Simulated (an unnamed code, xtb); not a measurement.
# Two isomers of CHBF2Ge

We compare X, `FB(F)[CH]=[Ge]`, a singlet, with Y, `FB=[CH][Ge][F]`, a singlet. Both are isolated molecules in the gas phase, relaxed with B3LYP-D3(BJ)/def2-SVP; the shapes shown needn't be the lowest conformers.

X (Å):

```xyz
6

C     0.6314   -2.0242    0.1758
B     0.1474   -0.7799    0.9137
F    -1.1479   -0.4086    0.8309
F     0.9131    0.0069    1.6623
Ge   -0.6764   -2.8604   -0.7502
H     1.6834   -2.3258    0.2431
```

Y (Å):

```xyz
6

C    -0.4057    0.3684    0.1912
B     0.9315    0.3089   -0.1629
F     2.1567    0.0859   -0.4698
F    -2.9046   -0.5393    0.9574
Ge   -1.3382   -1.3045    0.6151
H    -1.0417    1.2530    0.2710
```

Quicker runs give these differences E(Y) − E(X): GFN2-xTB −0.4 kJ/mol; HF/STO-3G +206.6 kJ/mol (at GFN2-xTB geometries); r2SCAN-D4/def2-SVP +131.9 kJ/mol (at GFN2-xTB geometries).

Q: Estimate which is lower in electronic energy at CCSD(T)/def2-SVP + ΔMP2/def2-TZVPP, and by roughly how much.

A: The CCSD(T)/def2-SVP + ΔMP2/def2-TZVPP calculation puts structure X lower, by 130.9 kJ/mol.

How the difference moves with the method:

```json
{"level": "GFN2-xTB", "geometry": "GFN2-xTB", "E(Y) − E(X) (kJ/mol)": "−0.4", "departure from the last row (kJ/mol)": "−131.2", "job, with rough time for the two": "optimisation"}
{"level": "HF/STO-3G", "geometry": "GFN2-xTB", "E(Y) − E(X) (kJ/mol)": "+206.6", "departure from the last row (kJ/mol)": "+75.7", "job, with rough time for the two": "single point, 0.56 s"}
{"level": "r2SCAN-D4/def2-SVP", "geometry": "GFN2-xTB", "E(Y) − E(X) (kJ/mol)": "+131.9", "departure from the last row (kJ/mol)": "+1.0", "job, with rough time for the two": "single point, 5.3 s"}
{"level": "B3LYP-D3(BJ)/def2-SVP", "geometry": "B3LYP-D3(BJ)/def2-SVP", "E(Y) − E(X) (kJ/mol)": "+131.5", "departure from the last row (kJ/mol)": "+0.6", "job, with rough time for the two": "optimisation, 73 s"}
{"level": "HF/def2-SVP", "geometry": "B3LYP-D3(BJ)/def2-SVP", "E(Y) − E(X) (kJ/mol)": "+154.2", "departure from the last row (kJ/mol)": "+23.3", "job, with rough time for the two": "part of the CCSD(T) run"}
{"level": "MP2/def2-SVP", "geometry": "B3LYP-D3(BJ)/def2-SVP", "E(Y) − E(X) (kJ/mol)": "+150.6", "departure from the last row (kJ/mol)": "+19.7", "job, with rough time for the two": "part of the CCSD(T) run"}
{"level": "CCSD(T)/def2-SVP", "geometry": "B3LYP-D3(BJ)/def2-SVP", "E(Y) − E(X) (kJ/mol)": "+154.7", "departure from the last row (kJ/mol)": "+23.8", "job, with rough time for the two": "single point"}
{"level": "CCSD(T)/def2-SVP + ΔMP2/def2-TZVPP", "geometry": "B3LYP-D3(BJ)/def2-SVP", "E(Y) − E(X) (kJ/mol)": "+130.9", "departure from the last row (kJ/mol)": "", "job, with rough time for the two": "single point, 44 s"}
```

As drawn, Y has 1 C=B, 1 C–Ge, 1 F–Ge in place of 1 B–F, 1 C–B, 1 C=Ge.

GFN2-xTB finds them nearly level. The largest departure from CCSD(T)/def2-SVP + ΔMP2/def2-TZVPP is that of GFN2-xTB, 131.2 kJ/mol. The last row adds to CCSD(T) the change of the MP2 difference between the two basis sets, here −23.8 kJ/mol, a large step that makes the value less sure.

With harmonic frequencies from B3LYP-D3(BJ)/def2-SVP (ideal gas, rigid rotor, one conformer each, 298.15 K, 1 atm): on the last row, ΔE + ΔZPE = +126.4, ΔH = +127.8, ΔG = +125.8 kJ/mol.

The correlated steps freeze 13 core orbitals; the filled d shell of Ge is correlated, in a basis made for valence electrons. Programs: unnamed code, xtb 6.7.1; the last row on 1 thread of Arm Neoverse V1 on a shared host.
